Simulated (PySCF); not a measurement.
Isomers of C4H10Si. Method: PBE0-D3(BJ)/def2-SVP geometry optimisation, gas phase (PySCF 2.14.0). Energies are electronic, without zero-point or thermal terms, for one conformer each. No frequencies were run at this level. Point groups hold within 0.08 Å.

Question: Rank from lowest to highest electronic energy at this level (kcal/mol).
A. `[CH2:1]=[CH:2][SiH2:3][CH2:4][CH3:5]` with C1–C2–Si3–C4 4°, C2–Si3–C4–C5 180°
B. `[CH2:1]=[CH:2][CH2:3][SiH2:4][CH3:5]` with C1–C2–C3–Si4 103°, C2–C3–Si4–C5 -61°
C. `[CH3:1][CH:2]1[CH2:3][SiH2:4][CH2:5]1` with C1–C2–C3–Si4 149°, C2–C3–Si4–C5 -19°, C3–Si4–C5–C2 19°, C1–C2–C5–Si4 -149°
D. `[CH2:1]1[CH2:2][CH2:3][SiH2:4][CH2:5]1` with C5–C1–C2–C3 -50°, C1–C2–C3–Si4 37°, C2–C3–Si4–C5 -13°, C3–Si4–C5–C1 -13°
E. `[CH2:1]=[C:2]([CH3:3])[SiH2:4][CH3:5]` with C1–C2–Si4–C5 -123°

Answer: D (0.0), C (15.9), B (17.1), E (17.2), A (22.4).

As drawn, the highest has a C=C bond outside aromatic rings, which the lowest lacks. Neighbours under 2.5 kcal/mol apart (CC1C[SiH2]C1 and C=CC[SiH2]C; C=CC[SiH2]C and C=C(C)[SiH2]C) can change places with a better method, another conformer or zero-point energy.

| SMILES | E (Eh) | E rel (kcal/mol) | dipole (D) | point group | A, B, C (MHz) |
| --- | --- | --- | --- | --- | --- |
| C1CC[SiH2]C1 | -447.43375 | 0.0 | 0.70 | C2 | 5469, 4116, 2649 |
| CC1C[SiH2]C1 | -447.40842 | 15.9 | 0.56 | Cs | 8291, 2803, 2325 |
| C=CC[SiH2]C | -447.40654 | 17.1 | 0.38 | C1 | 6100, 2366, 1894 |
| C=C(C)[SiH2]C | -447.40635 | 17.2 | 0.88 | C1 | 5813, 2527, 2058 |
| C=C[SiH2]CC | -447.39801 | 22.4 | 0.85 | near Cs | 8324, 2003, 1680 |

Question: As an exercise, what shares would exp(−E/RT) give at 2000 K from these electronic energies alone (no entropy, no degeneracies)?

Answer: RT = 3.974 kcal/mol: C1CC[SiH2]C1 95.4 %, CC1C[SiH2]C1 1.7 %, C=CC[SiH2]C 1.3 %, C=C(C)[SiH2]C 1.3 %, C=C[SiH2]CC 0.3 %.

Run times: 5 timed runs behind this (PBE0-D3(BJ)/def2-SVP geometry optimisation; inputs of 15 atoms) needed 26 to 73 s of wall time each (median 52 s), on one thread of Arm Neoverse V1 or Arm Neoverse V2 (where recorded). Some hosts were shared, so the times are rough.
